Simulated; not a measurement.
All-electron atom: Mt in [Rn] 5f14 6d7 7s2 (a chosen configuration; the ground configuration is not known). Method: Dirac Kohn-Sham, B86b exchange with PBE correlation, spin-unpolarised, spherical densities, finite nucleus; open shells are shared between the two j in proportion to 2j + 1; Fermi nuclear charge, rms radius 6.02 fm (estimated from 0.836 A^(1/3) + 0.57 fm); computed with a radial shooting solver on a logarithmic mesh with Libxc functionals.

Unscreened Slater integrals over Kohn-Sham orbitals (hartree). Large and small components are both included.

| integral | value |
|---|---|
| F0(6d5/2,6d5/2) | 0.43990 |
| F2(6d5/2,6d5/2) | 0.22654 |
| F4(6d5/2,6d5/2) | 0.14892 |
| F0(6d5/2,6d3/2) | 0.45931 |
| F2(6d5/2,6d3/2) | 0.23667 |
| G2(6d5/2,6d3/2) | 0.23535 |
| G4(6d5/2,6d3/2) | 0.15528 |
| F0(6d5/2,7s1/2) | 0.37175 |
| G2(6d5/2,7s1/2) | 0.14399 |
| F0(6d5/2,6p3/2) | 0.52081 |
| F2(6d5/2,6p3/2) | 0.24620 |
| G1(6d5/2,6p3/2) | 0.27595 |
| G3(6d5/2,6p3/2) | 0.17200 |
| F0(6d3/2,6d3/2) | 0.48153 |
| F2(6d3/2,6d3/2) | 0.25059 |
| F0(6d3/2,7s1/2) | 0.38204 |
| G2(6d3/2,7s1/2) | 0.12961 |
| F0(6d3/2,6p3/2) | 0.55427 |
| F2(6d3/2,6p3/2) | 0.27482 |
| G1(6d3/2,6p3/2) | 0.32564 |
| G3(6d3/2,6p3/2) | 0.20278 |
| F0(7s1/2,7s1/2) | 0.33513 |
| F0(7s1/2,6p3/2) | 0.40993 |
| G1(7s1/2,6p3/2) | 0.055851 |
| F0(6p3/2,6p3/2) | 0.67734 |
| F2(6p3/2,6p3/2) | 0.37044 |

The run behind this needed 0.2 s of wall time on one thread (processor not recorded).
